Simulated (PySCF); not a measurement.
C6H7, charge +1, singlet, at a GFN2-xTB geometry (a state made from the parent by changing its charge). Base run: BLYP/STO-3G in PySCF.

PySCF was given this input:
```python
from pyscf import gto, scf, dft

mol = gto.M(
    atom='''
C    -0.01515903   -1.21919119   -0.24620081
C     1.22176268   -0.94216196   -0.24474904
C     1.29338382    0.57718316   -0.19479890
C     0.24647538    1.28980862    0.18217952
C    -1.07919537    0.70105320    0.52124576
C    -1.31864262   -0.71740437   -0.14373502
H     2.13142724   -1.50738160   -0.28876970
H     2.26012098    0.96916819   -0.46559405
H     0.34344149    2.35908445    0.32018135
H    -1.89358271    1.33284049    0.16184182
H    -1.16426677    0.65055858    1.61181948
H    -1.81210227   -0.65192459   -1.11806823
H    -1.95678691   -1.28807024    0.53494007
''',
    basis='sto-3g',
    charge=1,
    verbose=4,
)

mf = dft.RKS(mol)
mf.xc = 'blyp'
mf.kernel()
```

Each row names what was changed in the base input (with any setting that the change needs).

```json
[
 {"change": "base", "E (Eh)": "-229.51260", "HOMO (eV)": "-10.27", "HOMO-LUMO gap (eV)": "1.37", "core-seconds (rough)": "4", "outcome": "converged"},
 {"change": "functional = m06", "E (Eh)": "-229.41185", "HOMO (eV)": "-11.70", "HOMO-LUMO gap (eV)": "3.78", "core-seconds (rough)": "7", "outcome": "converged"},
 {"change": "functional = r2scan", "E (Eh)": "-229.53859", "HOMO (eV)": "-10.57", "HOMO-LUMO gap (eV)": "1.76", "core-seconds (rough)": "6", "outcome": "converged"},
 {"change": "functional = lda,vwn", "E (Eh)": "-227.49749", "HOMO (eV)": "-10.31", "HOMO-LUMO gap (eV)": "1.27", "core-seconds (rough)": "2", "outcome": "converged"},
 {"change": "functional = wb97m_v", "E (Eh)": "-", "HOMO (eV)": "-", "HOMO-LUMO gap (eV)": "-", "core-seconds (rough)": "-", "outcome": "cut at the time limit"},
 {"change": "functional = b97-1", "E (Eh)": "-229.60584", "HOMO (eV)": "-11.28", "HOMO-LUMO gap (eV)": "3.20", "core-seconds (rough)": "4", "outcome": "converged"},
 {"change": "functional = b97m_v", "E (Eh)": "-", "HOMO (eV)": "-", "HOMO-LUMO gap (eV)": "-", "core-seconds (rough)": "-", "outcome": "cut at the time limit"},
 {"change": "functional = mn15", "E (Eh)": "-228.27540", "HOMO (eV)": "-12.29", "HOMO-LUMO gap (eV)": "4.87", "core-seconds (rough)": "5", "outcome": "converged"},
 {"change": "functional = scan", "E (Eh)": "-229.56535", "HOMO (eV)": "-10.59", "HOMO-LUMO gap (eV)": "1.84", "core-seconds (rough)": "8", "outcome": "converged"},
 {"change": "functional = pbe; dispersion = d3bjm", "E (Eh)": "-229.36980", "HOMO (eV)": "-10.40", "HOMO-LUMO gap (eV)": "1.33", "core-seconds (rough)": "5", "outcome": "converged"},
 {"change": "functional = bhandhlyp", "E (Eh)": "-229.51875", "HOMO (eV)": "-12.55", "HOMO-LUMO gap (eV)": "5.91", "core-seconds (rough)": "3", "outcome": "converged"},
 {"change": "functional = bp86", "E (Eh)": "-229.65616", "HOMO (eV)": "-10.49", "HOMO-LUMO gap (eV)": "1.35", "core-seconds (rough)": "3", "outcome": "converged"},
 {"change": "functional = pbe", "E (Eh)": "-229.35463", "HOMO (eV)": "-10.40", "HOMO-LUMO gap (eV)": "1.33", "core-seconds (rough)": "5", "outcome": "converged"}
]
```

Total energies compare only within one method and basis.
